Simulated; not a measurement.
Species: GaGeH5, charge 0, singlet. GaGeH5 (SMILES [GaH2][GeH3]).
B3LYP-D3(BJ)/def2-TZVP minimum from the program:
```
Ge
H 1 1.5413
H 1 1.5437 2 107.40
H 1 1.5442 2 107.29 3 114.21
Ga 1 2.4585 2 113.67 4 122.60
H 5 1.5739 1 121.51 2 -2.92
H 5 1.5745 6 118.91 1 179.82
```

Wanted: atomisation energy (electronic, to ground-state atoms), in kcal/mol. UHF or UKS for unpaired electrons; spin-orbit terms are left out. Correlated methods leave the cores frozen (noble-gas shells, and filled d and f shells in the p block). No relativity. CBS(X,Y): correlation extrapolated as X^-3, Hartree-Fock from the larger set. A bracket is a step between two methods taken in the basis named. Double hybrids freeze cores in their MP2 part. Where a partner has so few electrons that a lower coupled-cluster level is exact, that level stands in.

CCSD(T)/CBS(cc-pVTZ,cc-pVQZ) + [CCSDT(Q) - CCSD(T)]/cc-pVTZ + [CCSDTQ - CCSDT(Q)]/cc-pVDZ gives 387.4 kcal/mol.

Task: What does PBE/def2-TZVPD give here, and how do the other levels compare?

Result: PBE gives 377.8 kcal/mol, 9.6 kcal/mol below it. Differences of the others: r2SCAN/def2-TZVPD 3.4; B3LYP/def2-TZVPD -5.6; PBE0/def2-TZVPD -7.3; wB97M-V/def2-TZVPD -1.2; B2PLYP/def2-TZVPD -10.0; CCSD(T)/CBS(cc-pVTZ,cc-pVQZ) -0.3 kcal/mol.
